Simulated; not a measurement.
Values are calculated unless marked as measured or tabulated.
Mo3+, 39 electrons, occupied as [Kr] 4d3.

Code: a radial shooting solver on a logarithmic mesh with Libxc functionals. Model: Dirac Kohn-Sham, RPBE, spin-unpolarised, spherical densities, point nucleus; open shells are shared between the two j in proportion to 2j + 1.

Energy parts (eV):
part                       energy
total                 -110143.161
kinetic                114215.842
electron-nucleus      -264855.252
Hartree                 43844.562
exchange-correlation    -3348.314

Orbitals (lengths in bohr, moments of r in powers of bohr; r(max) is where P^2 peaks):
orbital  occ.  eigenvalue (eV)      <r^4>      <r>   r(max)
1s1/2       2        -19847.23  7.206e-06  0.03516  0.02287
2s1/2       2        -2830.861   0.001333   0.1534   0.1297
2p1/2       2        -2606.383  0.0008860   0.1308   0.1009
2p3/2       4        -2499.840  0.0009920   0.1353   0.1048
3s1/2       2        -509.1098    0.06864   0.4285   0.3837
3p1/2       2        -423.7469    0.07117   0.4232   0.3710
3p3/2       4        -406.1980    0.07819   0.4337   0.3803
3d3/2       4        -255.5266    0.08175   0.4130   0.3211
3d5/2       6        -252.2028    0.08428   0.4165   0.3238
4s1/2       2         -96.2258      2.778    1.097   0.9875
4p1/2       2         -71.7241      4.104    1.193    1.050
4p3/2       4         -69.1523      4.494    1.221    1.074
4d3/2     1.2         -33.0152      15.96    1.601    1.303
4d5/2     1.8         -32.7283      16.43    1.613    1.312

The highest occupied level is 4d5/2 at -32.728 eV. The density falls to 0.001 e/bohr^3 at r = 3.30 bohr. Summed over all electrons, <r^2> = 25.87 bohr^2, which gives a Langevin (diamagnetic) susceptibility term of -20.5 x 10^-6 cm^3/mol.

Cost: the calculation behind this took 0.14 s of wall time on one thread (processor not recorded).
